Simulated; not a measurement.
Results of a calculation; reference values are marked as such.
B, configuration [He] 2s2 2p1.

Level of theory: Dirac Kohn-Sham, PBE, spin-unpolarised, spherical densities, finite nucleus; open shells fill j = l - 1/2 first; Fermi nuclear charge, rms radius 2.406 fm (a radial shooting solver on a logarithmic mesh with Libxc functionals).

Energy parts (hartree):
total: -24.60328
kinetic: 24.52010
electron-nucleus: -56.88757
Hartree: 11.56351
exchange-correlation: -3.79931

Orbitals (lengths in bohr, moments of r in powers of bohr; <r^-3> diverges for s and p1/2):
[
 {"orbital": "1s1/2", "occ.": "2", "eigenvalue (hartree)": "-6.63635", "<r^-3>": "-"},
 {"orbital": "2s1/2", "occ.": "2", "eigenvalue (hartree)": "-0.34698", "<r^-3>": "-"},
 {"orbital": "2p1/2", "occ.": "1", "eigenvalue (hartree)": "-0.13259", "<r^-3>": "-"},
 {"orbital": "2p3/2", "occ.": "0", "eigenvalue (hartree)": "-0.13247", "<r^-3>": "0.7970"}
]

The highest occupied level is 2p1/2 at -3.608 eV. For comparison, the ionisation energy in NIST's Atomic Spectra Database is 8.298 eV (measured). In exact Kohn-Sham theory the highest level is minus the ionisation energy, but local and semilocal functionals leave it too shallow, through self-interaction and a potential that decays too fast; potentials with the right tail come closer. The density falls to 0.001 e/bohr^3 at r = 3.90 bohr.

Beside tabulated values, note that spin-unpolarised runs miss the spin-polarisation part of the exchange energy of open shells.

Run time: the calculation behind this needed 0.07 s of wall time on one thread (processor not recorded).
